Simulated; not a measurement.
C₃H₇Cl₂In⁻, that is InCl2(nPr) with one electron more. The state is a doublet with charge -1. Geometry r2SCAN-D4/def2-SVP, that of the neutral singlet; atoms count from 1.

```xyz
13

In   -0.844    2.293   -0.178
Cl   -2.979    2.943    0.582
Cl    0.627    4.134   -0.241
C    -0.283    0.264   -0.672
C     0.314   -0.489    0.519
C     0.707   -1.918    0.146
H     0.434    0.337   -1.507
H    -1.196   -0.227   -1.048
H    -0.409   -0.516    1.354
H     1.203    0.045    0.901
H     1.459   -1.925   -0.660
H     1.133   -2.452    1.010
H    -0.167   -2.490   -0.206
```

In the def2 sets In takes a core potential; there is no spin–orbit coupling. The highest occupied level of the charge -1 doublet lies above zero (up to 0.88 eV). Energy differences disagree on whether the electron is bound (positive means bound): 0.48 eV (vertical, to the charge 0 singlet, at PBE0-D4/def2-TZVPD), but -0.10 eV at LC-ωPBE (ω = 0.10 bohr⁻¹)/def2-SVP.

(1) Estimate the Mulliken populations from the PBE0/def2-TZVPD orbitals of the program.

(2) Where does the spin sit?

(3) And the Mayer bond orders between bonded heavy atoms (over 0.3)?

Answers

(1) 
```csv
atom,charge (e),spin (α − β)
In1,-0.44,1.51
Cl2,-0.56,0.02
Cl3,-0.56,0.02
C4,0.04,-0.59
C5,0.01,-0.08
C6,-1.06,0.18
H7,0.26,-0.01
H8,0.27,-0.02
H9,0.19,0.02
H10,0.20,0.01
H11,0.21,0.00
H12,0.24,-0.05
H13,0.21,0.00
```
Mulliken values and Mayer orders depend strongly on the basis. With diffuse functions, as here, like atoms can get unlike values, and bond orders can come out too low or too high.

(2) Summed by element: In 1.51, Cl 0.04, C -0.49, H -0.05, of 1 unpaired in all. Largest on single atoms: In1 1.51, C4 -0.59, C6 0.18.

(3) In1–Cl2 0.60 (2.36 Å); In1–Cl3 0.60 (2.36 Å); C4–C5 1.01 (1.53 Å); C5–C6 0.77 (1.53 Å). Values over 0.3 also appear between atoms too far apart for a bond (In1–C6 0.49 at 4.50 Å); they arise where an orbital or an unpaired electron spreads over both atoms.
